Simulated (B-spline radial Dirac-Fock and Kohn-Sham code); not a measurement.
# Photoemission from Hs³⁺ at 3240 eV, detector at θ = 45°, φ = 0°

System: Hs³⁺, configuration [Rn] 5f14 6d4 7s1 (predicted ground configuration). Calculated with a radial atomic solver, using Dirac-Hartree-Slater photoionisation with a Latter tail; cross sections with all multipoles, angular parameters from the dipole term and its interference with E2. Thresholds are orbital energies of the model. For linearly polarised light dσ/dΩ = σ/(4π) [1 + β P₂(cos θ) + (δ + γ cos²θ) sin θ cos φ], with θ from the polarisation vector and φ the angle between the beam and the projection of the electron momentum on the plane normal to the polarisation. The dipole factor is 1 + βP₂ and the non-dipole term is the rest of the bracket. Open shells are filled statistically over j.

The run's input, task.json:

```json
{"items": [{
  "Z": 108,
  "q": 3,
  "cfg": [[1, 0, 2], [2, 0, 2], [2, 1, 6], [3, 0, 2], [3, 1, 6], [3, 2, 10], [4, 0, 2], [4, 1, 6], [4, 2, 10], [4, 3, 14], [5, 0, 2], [5, 1, 6], [5, 2, 10], [5, 3, 14], [6, 0, 2], [6, 1, 6], [6, 2, 4], [7, 0, 1]],
  "A": 269,
  "rrms": 5.9666,
  "do": "xps",
  "hv": [56.7, 67.9, 71.0, 71.4, 107.0, 109.0, 150, 200, 400, 484.0, 812.0, 966.0, 1253.6, 1590.0, 2000, 2750.0, 3220.0, 3240.0, 4000, 4080.0, 4090.0, 5470.0, 5480.0, 6000, 6440.0, 9220.0, 11700.0, 12000, 12500.0]
}]}
```

Launch: `python xray2_run.py task.json out`

```
subshell  threshold (eV)  σ (kb)     β      γ       δ  dipole factor  non-dipole term  dσ/dΩ (kb/sr)
      4s          2635.5    9.98  0.86   1.21   0.020          1.215           +0.440           1.31
   4p1/2          2416.7    8.21  0.69   1.12   0.099          1.172           +0.466           1.07
   4p3/2          1812.9    47.1  0.99   0.43   0.026          1.247           +0.172           5.32
   4d3/2          1467.0    66.3  0.88   0.02   0.012          1.219           +0.015           6.52
   4d5/2          1365.2    95.3  1.22  -0.03   0.010          1.304           -0.005           9.85
   4f5/2           908.9    80.0  1.05   0.19   0.094          1.262           +0.132           8.87
   4f7/2           879.2    98.8  1.05   0.22   0.095          1.262           +0.144           11.1
      5s           685.1    3.83  1.15   0.96   0.001          1.287           +0.339          0.496
   5p1/2           588.7    3.53  1.39   0.89  -0.042          1.348           +0.285          0.458
   5p3/2           420.3    14.2  1.30   0.24  -0.012          1.326           +0.078           1.58
   5d3/2           278.2    15.8  1.17  -0.04   0.008          1.293           -0.007           1.62
   5d5/2           253.7    22.0  1.41  -0.04   0.009          1.353           -0.009           2.36
   5f5/2           88.39    11.7  1.15   0.30   0.089          1.288           +0.169           1.36
   5f7/2           83.58    14.3  1.13   0.33   0.090          1.284           +0.181           1.67
      6s           144.8   0.974  1.22   0.88  -0.001          1.304           +0.312          0.125
   6p1/2           111.6   0.815  1.48   0.75  -0.043          1.369           +0.236          0.104
   6p3/2           78.75    2.67  1.35   0.20  -0.014          1.338           +0.061          0.297
   6d3/2           40.58   0.746  1.22  -0.04   0.009          1.304           -0.007         0.0770
   6d5/2           37.75   0.992  1.44  -0.03   0.009          1.360           -0.006          0.107
      7s           37.04  0.0823  1.23   0.87  -0.002          1.307           +0.306         0.0106
```
